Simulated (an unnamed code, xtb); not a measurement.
One start, two levels: C2H8FSi2 (charge +1), drawn as [CH2+][Si@@](C)(F)[SiH3].

```xyz
13

F     -1.1975    -1.4151    -1.2350
C     -1.4180    -0.1205     1.3322
C      1.2246    -1.2309     0.3560
Si     0.0738     1.5370    -1.1416
Si    -0.3740    -0.4149    -0.1558
H     -2.4014    -0.5716     1.4026
H     -1.0485     0.5052     2.1369
H      1.8540    -1.4050    -0.5408
H      1.7657    -0.5713     1.0651
H      1.0040    -2.2007     0.8473
H     -1.1852     2.1806    -1.5444
H      0.9115     1.3028    -2.3270
H      0.7908     2.4045    -0.1955
```
Charge +1, spin multiplicity 1.

With GFN2-xTB (xtb) the first stationary point (minimum) lies 66.1 kcal/mol below the start; it rearranges (lost Si4–Si5; formed C2–Si4); point group C1.

Question: What does PBE-D3(BJ)/def2-TZVP, restricted (unnamed code) give from the same start?

Answer: A different structure: the first stationary point (minimum) lies 66.0 kcal/mol below the start; it rearranges (formed C2–Si4, Si5–H12); point group C1.
Distances (Å): F1–Si5 1.586, C2–Si4 1.888, C2–Si5 1.842, C2–H6 1.098, C2–H7 1.097, C3–Si5 1.831, C3–H8 1.099, C3–H9 1.100, C3–H10 1.102, Si4–Si5 2.527, Si4–H11 1.481, Si4–H12 1.639, Si4–H13 1.482, Si5–H12 1.784; angles (°): Si4–C2–Si5 85.3, Si4–C2–H6 113.9, Si4–C2–H7 114.6, Si5–C2–H6 114.9, Si5–C2–H7 115.3, H6–C2–H7 110.9, Si5–C3–H8 110.7, Si5–C3–H9 110.7, Si5–C3–H10 108.5, H8–C3–H9 109.7, H8–C3–H10 108.7, H9–C3–H10 108.5, C2–Si4–Si5 46.6, C2–Si4–H11 117.3 (the first ones only).  Bonds are judged by distance (1.2 times the sum of covalent radii, 1.32 for bridging hydrogen, 1.5 where pieces are held stiffly; atoms across a flat four-ring of two O, N, S or halogen bridges, and doubly bridged s-block atoms, are not joined).
